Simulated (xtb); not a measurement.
xtb input (GFN-FF):

```bash
xtb mol.xyz --gfnff --opt tight --chrg 1 --uhf 0
```
mol.xyz:
```
5

S     -0.81280242    -0.12519103     0.56065771
S      0.89726807     0.12289137    -0.59284163
H     -1.70325745    -0.52859580    -0.37989177
H      1.63475489    -0.58119172     0.29133482
H     -1.28294775     1.14658208     0.60349966
```

Output:

```
           -------------------------------------------------
          |                Calculation Setup                |
           -------------------------------------------------

          ==================== Thresholds ====================
          CN  :   150.00000
          rep :   500.00000
          disp:  2500.00000
          HB1 :   250.00000
          HB2 :   450.00000

          Pauling EN used:
          Z : 1  EN :  2.20
          Z :16  EN :  2.58
          electric field strengths (au): 0.000

           -------------------------------------------------
          |           Force Field Initialization            |
           -------------------------------------------------

          distances ...
          ----------------------------------------
          generating topology and atomic info file ...
          pair mat ...
          computing topology distances matrix with Floyd-Warshall algo ...
          making topology EEQ charges ...
          #fragments for EEQ constrain: 1
          ----------------------------------------
          generating topology and atomic info file ...
          pair mat ...
          computing topology distances matrix with Floyd-Warshall algo ...
          making topology EEQ charges ...
          #fragments for EEQ constrain: 1
          rings ...
          # BATM   4
          # H in HB   3

  atom   neighbors  erfCN metchar sp-hybrid imet pi  qest     coordinates
    1  S       3    2.78   0.00         3    0    0   0.132   -1.535974   -0.236577    1.059490
    2  S       2    1.92   0.00         3    0    0   0.231    1.695591    0.232231   -1.120308
    3  H       1    0.97   0.00         0    0    0   0.214   -3.218690   -0.998901   -0.717891
    4  H       1    0.97   0.00         0    0    0   0.209    3.089239   -1.098293    0.550543
    5  H       1    0.97   0.00         0    0    0   0.214   -2.424420    2.166726    1.140449

          #atoms :   5
          #bonds :   4
          #angl  :   4
          #tors  :   2
          #nmol  :   1
          #optfrag :   1
           -------------------------------------------------
          |                   G F N - F F                   |
          |          A general generic force-field          |
          |                  Version 1.0.3                  |
           -------------------------------------------------
          Number of HB bonds (bound hydrogen)     18
          Number of HB bonds (unbound hydrogen)   0
          Number of XB bonds                      0

 E+G (total)                   0 d,  0 h,  0 min,  0.000 sec
[...]

   *** GEOMETRY OPTIMIZATION CONVERGED AFTER 8 ITERATIONS ***

------------------------------------------------------------------------
 total energy gain   :        -0.0107794 Eh       -6.7642 kcal/mol
 total RMSD          :         0.2691205 a0        0.1424 Å
 total power (kW/mol):        -3.5376747 (step)********** (real)
------------------------------------------------------------------------

 ANCopt (total)                0 d,  0 h,  0 min,  0.002 sec
 optimizer setup                ...        0 min,  0.000 sec (  6.579%)
 model hessian                  ...        0 min,  0.000 sec ( 10.923%)
 ANC generation                 ...        0 min,  0.000 sec ( 12.752%)
 coordinate transformation      ...        0 min,  0.000 sec (  2.068%)
 single point calculation       ...        0 min,  0.000 sec ( 19.436%)
 optimization log               ...        0 min,  0.000 sec ( 13.024%)
 hessian update                 ...        0 min,  0.000 sec (  3.536%)
 rational function              ...        0 min,  0.000 sec ( 14.501%)

================
 final structure:
================
5
 xtb: 6.7.1 (edcfbbe)
S           -0.92949949729087       -0.17998556734103        0.70387587212794
S            0.86121462804719        0.09268561768151       -0.52597749236232
H           -1.71352072491174       -0.45458251459065       -0.42690414806787
H            1.82366135205123       -0.58192579920675        0.21184510368651
H           -1.30884041789581        1.15830316345693        0.51991945461573

 Bond Distances (Angstroems)
 ---------------------------
S1-S2=2.1894         S1-H3=1.4031         S1-H5=1.4031         S2-S1=2.1894         S2-H4=1.3877         H3-S1=1.4031
H4-S2=1.3877         H5-S1=1.4031
 S  H  Rav=1.3980 sigma=0.0073  Rmin=1.3877  Rmax=1.4031     3
 S  S  Rav=2.1894 sigma=0.0000  Rmin=2.1894  Rmax=2.1894     1

 selected bond angles (degree)
 --------------------
H3-S1-S2= 91.64                H5-S1-S2= 91.64                H5-S1-H3= 85.98                H4-S2-S1=102.01

 selected dihedral angles (degree)
 ---------------------------------
H4-S2-S1-H3=223.01            H4-S2-S1-H5=136.99
           -------------------------------------------------
          |                Final Singlepoint                |
           -------------------------------------------------
         :::::::::::::::::::::::::::::::::::::::::::::::::::::
         ::                     SUMMARY                     ::
         :::::::::::::::::::::::::::::::::::::::::::::::::::::
         :: total energy               1.008374704134 Eh    ::
         :: gradient norm              0.000186055484 Eh/a0 ::
         ::.................................................::
         :: bond energy               -0.426742677224 Eh    ::
         :: angle energy               0.005405873860 Eh    ::
         :: torsion energy             0.008405367768 Eh    ::
         :: repulsion energy           0.009756625288 Eh    ::
         :: electrostat energy         1.412969101698 Eh    ::
         :: dispersion energy         -0.001419581185 Eh    ::
         :: HB energy                  0.000000000000 Eh    ::
         :: XB energy                  0.000000000000 Eh    ::
         :: bonded atm energy         -0.000000006072 Eh    ::
         :: external energy            0.000000000000 Eh    ::
         :: add. restraining           0.000000000000 Eh    ::
         :: total charge               1.000000000000 e     ::
         :::::::::::::::::::::::::::::::::::::::::::::::::::::

           -------------------------------------------------
          |                Property Printout                |
           -------------------------------------------------

molecular dipole:
                 x           y           z       tot (Debye)
 q only:       -0.307      -0.009       0.146       0.864
           -------------------------------------------------
          |                Geometry Summary                 |
           -------------------------------------------------

      molecular mass/u    :       67.1533971
   center of mass at/Å    :       -0.0505970      -0.0398564       0.0895198
  moments of inertia/u·Å² :        0.5584819E+01   0.8344177E+02   0.8533587E+02
rotational constants/cm⁻¹ :        0.3018474E+01   0.2020287E+00   0.1975445E+00

 * 3 selected distances

     #   Z          #   Z                                           value/Å
     1  16 S        3   1 H                                       1.4031239
     2  16 S        4   1 H                                       1.3877272 (min)
     1  16 S        5   1 H                                       1.4031239 (max)

 * 1 distinct bonds (by element types)

   Z      Z             #   av. dist./Å        max./Å        min./Å
   1 H   16 S           3     1.3979916     1.4031239     1.3877272

optimized geometry written to: xtbopt.xyz

           -------------------------------------------------
          | TOTAL ENERGY                1.008374704134 Eh   |
          | GRADIENT NORM               0.000186055484 Eh/α |
           -------------------------------------------------
########################################################################
[WARNING] Runtime exception occurred
-1- gfnff_setup: Could not read topology file.
########################################################################

------------------------------------------------------------------------
------------------------------------------------------------------------
 total:
Note: The following floating-point exceptions are signalling: IEEE_UNDERFLOW_FLAG IEEE_DENORMAL
normal termination of xtb
 SCF:
 ANC optimizer:
```
